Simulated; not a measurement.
The cluster NaC4⁺, relaxed as a singlet with RKS r2SCAN-D4/def2-SVP, starting from the GFN1-xTB geometry. Force threshold 0.02 eV/Å.

The restricted singlet is unstable towards broken spin symmetry at other levels; at r2SCAN-D4/def2-SVP this wasn't settled. The structure comes from a short search, and lower isomers may exist.

Start:

Cartesian coordinates in Å:
```
Na -1.761 0.931 -1.267
C 1.521 0.154 0.660
C 0.549 -0.859 0.699
C -0.628 -0.650 -0.004
C 0.319 0.423 -0.088
```

```csv
step,energy (eV),largest force component (eV/Å),SCF passes
1,-8540.7114,2.678,26
2,-8540.9366,0.877,31
3,-8541.0149,0.340,32
4,-8541.0531,0.985,37
5,-8541.1069,1.297,36
6,-8541.2115,0.641,37
7,-8541.2489,0.288,36
8,-8541.2519,0.032,30
9,-8541.2519,0.011,32
```

Force components are those of the run's own axes.

End:

```xyz
5

Na   -2.5438    0.5502   -1.4650
C     1.6944   -0.3645    0.9787
C     0.3597   -0.8051    0.5724
C    -0.4020    0.0845   -0.2356
C     0.8917    0.5349    0.1494
```

Bonds lost: Na1–C5 (atoms count from 1).

No frequencies were taken in this run, so the end may be a saddle point.

Run time 3.8 s (4 threads of AMD EPYC 9R45 on a shared host).
